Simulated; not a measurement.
Reactions of C2H7BFGa, SMILES `[BH2][GaH][CH2]CF`.

Computed with an electronic-structure code on PBE0-D4/def2-TZVP structures; ΔE is electronic, products minus reactants. CCSD(T)/CBS adds triple-zeta CCSD(T) − MP2 to the extrapolated MP2 energy (def2 sets, frozen cores). This one scheme is used for every species, atoms too. DFT in def2-TZVPP. Open shells (•) are unrestricted, without spin–orbit coupling. Spin–orbit coupling would lower the free atoms: a little for B, C, F; clearly for Ga. Bonds to Ga are less sure, by a few kJ/mol each and by 10 to 20 or more in all where they break to atoms, as the def2 sets lack core-valence functions. Scalar relativity is left out up to krypton. Each species was taken in one conformer, which may not be the lowest.

```tsv
reaction	ωB97X-V (kcal/mol)	PBE0-D4 (kcal/mol)
`[BH2][GaH][CH2]CF` + H₂O → `[BH2][GaH][OH]` + `CCF`	-18.3	-16.7
`[BH2][GaH][CH2]CF` + H₂ → `[BH2][GaH2]` + `CCF`	-7.1	-7.2
`[BH2][GaH][CH2]CF` + `COCF` → `[BH2][GaH2]` + `FCCCOCF`	4.5	5.0
`[BH2][GaH][CH2]CF` + H–F → `[BH2][GaH][F]` + `CCF`	-27.7	-25.1
`[BH2][GaH][CH2]CF` + `OC(F)(F)F` → `FCCOC(F)(F)F` + `[BH2][GaH2]`	17.3	19.1
`[BH2][GaH][CH2]CF` + `CBOCC` → `[BH2][GaH][O]CC` + `CBCCF`	17.3	17.9
`[BH2][GaH][CH2]CF` → `[BH2][GaH][CH3]` + `[CH]F`	91.5	95.2
`[BH2][GaH][CH2]CF` + H₂ → fluoromethane + `[BH2][GaH][CH3]`	-9.8	-10.6
`[BH2][GaH][CH2]CF` + `CC[SiH3]` → `[BH2][GaH][SiH3]` + `CCCCF`	0.2	-1.9
`[BH2][GaH][CH2]CF` → B• + 2 C• + F• + Ga• + 7 H•	975.1	973.2
```

(1) Give the CCSD(T)/CBS values in the same order. (Best estimate.)

Largest T1 diagnostic: 0.018, for `[CH]F`.

Results:

(1) The calculation gave: -16.6, -5.2, 6.4, -24.0, 20.2, 18.0, 90.1, -9.9, 0.6, 970.8 kcal/mol.

Wall times of runs on species here (2 to 15 atoms): PBE0-D4/def2-TZVPP single point (21 runs), 0.05 to 5.5 s each on 2 to 4 threads, plus one NVIDIA H100 GPU for 3 of the runs; PBE0-D4/def2-TZVP vibrational analysis (16 runs), 0.15 s to 5 min each on 2 to 4 threads. They ran on various AMD EPYC, Arm Neoverse and Intel Xeon processors (where recorded). Some hosts and some GPUs were shared, so the times are rough. The program was a development build.
